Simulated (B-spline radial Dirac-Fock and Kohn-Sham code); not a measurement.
## Md⁶⁺: photoemission with 4000 eV photons

System: the Md⁶⁺ ion, [Rn] 5f9.

Input file task.json (cfg lists n, l and occupation; rrms is the nuclear radius in fm):

```json
{"items": [{
  "Z": 101,
  "q": 6,
  "cfg": [[1, 0, 2], [2, 0, 2], [2, 1, 6], [3, 0, 2], [3, 1, 6], [3, 2, 10], [4, 0, 2], [4, 1, 6], [4, 2, 10], [4, 3, 14], [5, 0, 2], [5, 1, 6], [5, 2, 10], [5, 3, 9], [6, 0, 2], [6, 1, 6]],
  "A": 258,
  "rrms": 5.8921,
  "do": ["binding", "quiet", "photo"],
  "hv": [40.81, 100, 294.0, 295.0, 400, 1070.0, 2000, 3480.0, 4000, 4080.0, 5414.7, 6000, 36800.0, 64600.0, 80000, 184000.0]
}]}
```

Command: `python xray_run.py task.json out`

Model: a relativistic central-field model (Hartree-Slater potential of the initial state, Latter tail, multipole expansion of the photon field, Dirac-Fock thresholds). Program: a radial B-spline solver. The asymmetry parameter β is from the dipole term alone. Kinetic energies are from the vacuum level. Open shells are spread statistically over j, without multiplet splitting.

```
subshell  electrons  binding (eV)  kinetic (eV)  σ (kb)     β
      4s          2        2132.7        1867.3    7.98  1.48
   4p1/2          2        1929.0        2071.0    9.24  1.46
   4p3/2          4        1531.2        2468.8    29.8  1.41
   4d3/2          4        1212.3        2787.7    36.6  1.23
   4d5/2          6        1142.0        2858.0    50.6  1.35
   4f5/2          6         720.5        3279.5    26.1  1.09
   4f7/2          8         701.5        3298.5    32.2  1.06
      5s          2         576.3        3423.7    2.59  1.56
   5p1/2          2         489.7        3510.3    2.91  1.65
   5p3/2          4         386.8        3613.2    8.06  1.55
   5d3/2          4         257.5        3742.5    7.92  1.37
   5d5/2          6         241.9        3758.1    10.8  1.43
   5f5/2       3.86         99.06        3900.9    2.36  1.12
   5f7/2       5.14         96.44        3903.6    2.87  1.09
      6s          2         154.2        3845.8   0.619  1.57
   6p1/2          2         123.3        3876.7   0.628  1.68
   6p3/2          4         102.0        3898.0    1.62  1.58
```

Branching ratios of the spin-orbit partners (statistical value in brackets): 4p 3.22 (2.00), 4d 1.38 (1.50), 4f 1.23 (1.33), 5p 2.77 (2.00), 5d 1.36 (1.50), 5f 1.22 (1.33), 6p 2.58 (2.00).

Values without a named source are computed, but for edge energies of neutral atoms, which are taken from tables.
